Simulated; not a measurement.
The numbers below are computed, except where a source is named.
Np67+, configuration [Ar] 3d8 (the NIST ground configuration). Level of theory: scalar-relativistic Kohn-Sham, SCAN, spin-polarised, spherical densities, finite nucleus; open shells are filled with parallel spins first (spin-orbit coupling, left out, can overturn this in heavy ions); meta-GGA in the generalised Kohn-Sham scheme; Fermi nuclear charge, rms radius 5.7436 fm (a radial shooting solver on a logarithmic mesh with Libxc functionals).

Normalised radial functions P(r) = r R(r), r in bohr:

```
   r/bohr * 3p up (the largest magnitude, 2.91, reaches the edge; | marks zero)
 0.001029                             *
 0.001417                             *
 0.001967                             |*
 0.002709                             |*
 0.003731                             | *
 0.005179                             |  *
 0.007132                             |   *
 0.009822                             |      *
  0.01363                             |         *
  0.01878                             |            *
  0.02607                             |               *
   0.0359                             |               *
  0.04943                             |        *
  0.06862                         *   |
   0.0945          *                  |
   0.1301  *                          |
   0.1807       *                     |
   0.2488                   *         |
   0.3454                           * |
   0.4756                             *
```

3p up: eigenvalue -8843.2 eV, 1 radial node at r = 0.0632 bohr, <r> = 0.144 bohr, 90 % of the charge inside 0.215 bohr.

The calculation behind this took 0.13 s of wall time on one thread (processor not recorded).
